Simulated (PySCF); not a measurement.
# Calculated properties of `C[Se][Cu]<-[C-]#[O+]` (Cu(CO)(SeMe))

Cu(CO)(SeMe), C2H3CuOSe (singlet state).
Cartesian coordinates in Å at the PBE0-D3(BJ)/def2-SVP level; atoms count from 1:
```xyz
8
C2H3CuOSe angstrom
Cu     0.482   -1.016    0.976
C      0.397   -1.156    2.798
O      0.337   -1.220    3.926
Se     0.621   -0.902   -1.264
C     -0.297    0.811   -1.569
H     -1.310    0.804   -1.148
H     -0.368    0.947   -2.657
H      0.276    1.646   -1.146
```

PBE0-D3(BJ)/def2-SVP geometry optimisation, gas phase (PySCF):

```
Rotational constants A, B, C : 9.791, 0.878, 0.810 GHz
```

From wB97X-D/def2-SVPD ground state and vertical TDDFT (core frozen in the response) (PySCF):

```
Dipole moment                                                     : 4.32 D
HOMO energy                                                       : -7.44 eV
LUMO energy                                                       : -0.84 eV
HOMO–LUMO gap                                                     : 6.60 eV
Lowest singlet excitation                                         : 2.77 eV (447 nm, f = 0.000)
Strongest line among the 15 lowest singlet transitions            : S2 at 3.31 eV (375 nm, f = 0.114)
Lowest triplet excitation (Tamm–Dancoff)                          : 2.73 eV
Static isotropic polarisability                                   : 86.3 au
Electronic spatial extent ⟨r²⟩ about the centre of nuclear charge : 1222 bohr²
```

B3LYP/pcSseg-1 (pcSseg-2 on Cu) ground state and GIAO shieldings, non-relativistic (PySCF):

```
13C chemical shifts (computed TMS as zero) by class : 171.4 (C2), 4.4 (C5) ppm
1H chemical shifts (computed TMS as zero) by class  : 1.81 (H6/H7/H8) ppm
```

PBE/pcJ-1 Cu:pcSseg-1 Se:pcSseg-1 indirect spin-spin coupling, non-relativistic, gas phase (PySCF):

```
Largest of the computed one-bond spin–spin couplings (means over like bonds) : 13C–1H +136.1 (C5–H6 and 2 like it), 17O–13C +27.5 (O3–C2) Hz
```

Monoisotopic mass (most abundant isotopes): 185.8645 u.

With B = h/(8π²I), that is 505.379 GHz u Å² over I, the principal moments of inertia are 51.6, 575.4 and 623.8 u Å² (most abundant isotopes); the inertial defect Ic − Ia − Ib is -3.2 u Å² (zero for a rigid planar frame, negative otherwise). 1 of the 15 computed singlets lies in the visible range (750 to 380 nm, 1.65 to 3.26 eV), with an oscillator strength of 0.000. The 15 singlets span 2.77 to 5.38 eV, and their oscillator strengths add up to 0.30. The polarisability is 12.78 Å³ as a volume (1 au = 0.148185 Å³), or 1.00 au for each of the 86 electrons. The largest Löwdin shares of the HOMO are 0.76 on Se4, 0.10 on C5 and 0.08 on Cu1.

 Relativistic effects, spin–orbit coupling among them, are left out although an element past zinc is present. Atoms bound to Se lack the heavy atom's spin–orbit term in their shielding, so their NMR values are less reliable. NMR classes are plain means over equivalent atoms (diastereotopic ones count apart unless rotation or inversion swaps them), as if these changed places fast; in this geometry the members of some classes differ.

For the spin–spin coupling job (PBE/pcJ-1 (pcSseg-1 on Cu, pcSseg-1 on Se)), hardware: an Arm Neoverse V1 with one thread, on a shared host. Cost: 44 s of wall time, 0.66 GiB resident at most.
